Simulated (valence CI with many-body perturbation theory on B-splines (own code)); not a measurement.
Cn31+: M1 decay

Method: configuration interaction combined with many-body perturbation theory (CI+MBPT): three valence electrons over a frozen Dirac-Fock core [Xe] 4f14 5d10, a basis of 8 s, 8 p, 9 d, 9 f, 6 g, 3 h, 2 i functions for each j, with the one-electron correlation potential Σ1 (screened to all orders), the two-electron term Σ2, the three-electron term Σ3, Breit, model QED; selected single and double excitations, second order for the rest (own B-spline code, finite nucleus).

No measured spectrum was set against this ion. As an estimate, large intervals hold to a few tenths of a per cent, small ones and those within an open d or f shell to about a per cent. Core correlation moves these levels by up to 11000 cm⁻¹, and in measured spectra 5 to 20 % of such shifts remained as error; rates that hang on mixing are uncertain with them. The start configuration was taken from a lighter ion of the sequence.

Lines 51 to 100 of 120 in falling wavelength, among levels below 299350 cm⁻¹, chosen from the decays that carry over 1 % of a level's rate. Wavelengths and rates use the calculated energies. Weak lines are less certain than strong ones. Lines between different terms over intervals too small for the method are left out, as are lines whose strength nearly cancels. Where a level lies close to another of its J and parity, the split of strength between their lines is uncertain.

Levels are named by their leading jj configuration (3d3/2^4 stands for four electrons in 3d with j = 3/2), which in mixed levels can hold well under half, so a name can repeat and another be missing. Letters in brackets count levels of one name in rising energy.

```tsv
λ vac (Å)	Upper	Lower	Type	A (s⁻¹)	Branch %
1542	(5f5/2 5f7/2^2) J=7/2 [a]	(5f5/2^2 5f7/2) J=7/2 [a]	M1	1.38e+03	19.1
1535	(5f5/2^2 5f7/2) J=3/2 [b]	(5f5/2^3) J=5/2	M1	1.52e+03	88.5
1534	(5f5/2 5f7/2^2) J=11/2 [b]	(5f5/2^2 5f7/2) J=11/2 [b]	M1	3.13e+03	57.3
1514	(5f5/2 5f7/2^2) J=1/2	(5f5/2^2 5f7/2) J=3/2 [b]	M1	4.71e+03	78.6
1510	(5f5/2 5f7/2^2) J=1/2	(5f5/2^2 5f7/2) J=1/2	M1	6.07e+02	10.1
1486	(5f5/2 5f7/2^2) J=7/2 [a]	(5f5/2^2 5f7/2) J=5/2 [a]	M1	5.02e+03	69.2
1463	(5f5/2 5f7/2^2) J=5/2 [a]	(5f5/2^2 5f7/2) J=7/2 [b]	M1	9.57e+02	14.9
1457	(5f5/2 5f7/2^2) J=13/2 [b]	(5f5/2^2 5f7/2) J=11/2 [b]	M1	1.43e+03	40.2
1456	(5f5/2 5f7/2^2) J=15/2	(5f5/2^2 5f7/2) J=13/2	M1	3.15e+03	56.9
1439	(5f5/2 5f7/2^2) J=9/2 [b]	(5f5/2^2 5f7/2) J=7/2 [b]	M1	5.91e+03	64.3
1439	(5f5/2 5f7/2 6s) J=5/2 [a]	(5f5/2^2 6s) J=3/2	M1	4.40e+03	1.0
1433	(5f5/2 5f7/2^2) J=11/2 [a]	(5f5/2^2 5f7/2) J=13/2	M1	4.57e+02	7.4
1412	(5f5/2 5f7/2^2) J=7/2 [b]	(5f5/2^2 5f7/2) J=7/2 [a]	M1	7.03e+02	15.8
1390	(5f7/2^3) J=9/2	(5f5/2 5f7/2^2) J=7/2 [b]	M1	1.77e+03	11.5
1381	(5f5/2 5f7/2^2) J=3/2 [a]	(5f5/2^2 5f7/2) J=3/2 [a]	M1	7.79e+03	79.8
1371	(5f5/2 5f7/2^2) J=3/2 [a]	(5f5/2^2 5f7/2) J=5/2 [a]	M1	1.18e+03	12.0
1366	(5f5/2 5f7/2^2) J=7/2 [b]	(5f5/2^2 5f7/2) J=5/2 [a]	M1	1.40e+03	31.4
1351	(5f5/2 5f7/2^2) J=3/2 [b]	(5f5/2^2 5f7/2) J=3/2 [b]	M1	2.67e+03	16.0
1347	(5f5/2 5f7/2^2) J=9/2 [a]	(5f5/2^2 5f7/2) J=9/2 [a]	M1	6.74e+03	63.8
1347	(5f5/2 5f7/2^2) J=3/2 [b]	(5f5/2^2 5f7/2) J=1/2	M1	5.15e+03	31.0
1341	(5f5/2 5f7/2^2) J=3/2 [b]	(5f5/2^2 5f7/2) J=5/2 [b]	M1	1.44e+03	8.7
1337	(5f5/2 5f7/2 6s) J=9/2 [a]	(5f5/2^2 6s) J=7/2	M1	5.25e+03	5.2
1336	(5f7/2^3) J=9/2	(5f5/2 5f7/2^2) J=11/2 [a]	M1	1.50e+03	9.7
1324	(5f5/2 5f7/2^2) J=13/2 [a]	(5f5/2^2 5f7/2) J=11/2 [a]	M1	1.13e+04	91.8
1309	(5f5/2 5f7/2^2) J=7/2 [a]	(5f5/2^2 5f7/2) J=9/2 [a]	M1	1.08e+02	1.5
1285	(5f5/2^2 5f7/2) J=9/2 [a]	(5f5/2^3) J=9/2	M1	4.73e+03	99.4
1284	(5f7/2^3) J=9/2	(5f5/2 5f7/2^2) J=7/2 [a]	M1	3.33e+03	21.6
1271	(5f5/2 5f7/2^2) J=13/2 [b]	(5f5/2^2 5f7/2) J=15/2	M1	5.18e+02	14.6
1270	(5f5/2 5f7/2^2) J=5/2 [b]	(5f5/2^2 5f7/2) J=3/2 [b]	M1	2.51e+03	13.0
1261	(5f5/2 5f7/2^2) J=5/2 [b]	(5f5/2^2 5f7/2) J=5/2 [b]	M1	5.43e+03	28.0
1259	(5f5/2 5f7/2^2) J=11/2 [a]	(5f5/2^2 5f7/2) J=9/2 [a]	M1	3.92e+03	63.9
1259	(5f5/2 5f7/2^2) J=5/2 [a]	(5f5/2^2 5f7/2) J=7/2 [a]	M1	1.73e+03	26.9
1249	(5f7/2^3) J=9/2	(5f5/2 5f7/2^2) J=9/2 [a]	M1	5.10e+03	33.0
1241	(5f5/2 5f7/2^2) J=9/2 [b]	(5f5/2^2 5f7/2) J=7/2 [a]	M1	6.84e+02	7.4
1230	(5f5/2 5f7/2^2) J=5/2 [a]	(5f5/2^2 5f7/2) J=3/2 [a]	M1	2.11e+03	32.8
1223	(5f7/2^3) J=15/2	(5f5/2 5f7/2^2) J=13/2 [a]	M1	9.27e+03	72.2
1221	(5f5/2 5f7/2^2) J=5/2 [a]	(5f5/2^2 5f7/2) J=5/2 [a]	M1	7.41e+02	11.5
1216	(5f5/2^2 5f7/2) J=5/2 [b]	(5f5/2^3) J=3/2	M1	2.06e+03	43.6
1211	(5f5/2^2 5f7/2) J=1/2	(5f5/2^3) J=3/2	M1	3.63e+03	98.1
1209	(5f5/2 5f7/2^2) J=17/2	(5f5/2^2 5f7/2) J=15/2	M1	3.12e+03	96.4
1208	(5f5/2^2 5f7/2) J=3/2 [b]	(5f5/2^3) J=3/2	M1	7.75e+01	4.5
1204	(5f5/2 5f7/2^2) J=5/2 [c]	(5f5/2 5f7/2^2) J=7/2 [a]	M1	2.03e+03	17.3
1165	(5f5/2 5f7/2^2) J=9/2 [c]	(5f5/2^2 5f7/2) J=9/2 [b]	M1	1.35e+03	18.8
1141	(5f5/2 5f7/2^2) J=5/2 [b]	(5f5/2^2 5f7/2) J=7/2 [b]	M1	2.27e+03	11.7
1138	(5f5/2 5f7/2^2) J=1/2	(5f5/2^2 5f7/2) J=3/2 [a]	M1	5.13e+02	8.6
1124	(5f5/2 5f7/2^2) J=11/2 [b]	(5f5/2^2 5f7/2) J=13/2	M1	5.26e+02	9.6
1122	(5f5/2 5f7/2^2) J=9/2 [a]	(5f5/2^2 5f7/2) J=11/2 [a]	M1	1.22e+03	11.5
1119	(5f5/2^2 5f7/2) J=7/2 [a]	(5f5/2^3) J=9/2	M1	1.12e+03	90.0
1106	(5f5/2 5f7/2^2) J=7/2 [c]	(5f5/2^2 5f7/2) J=5/2 [b]	M1	4.31e+03	61.2
1082	(5f5/2 5f7/2^2) J=13/2 [b]	(5f5/2^2 5f7/2) J=13/2	M1	1.44e+03	40.6
```

Timing: the calculation behind this took 2.4 min of wall time on one thread of Arm Neoverse V2. The host was shared with other jobs, which can slow a run.
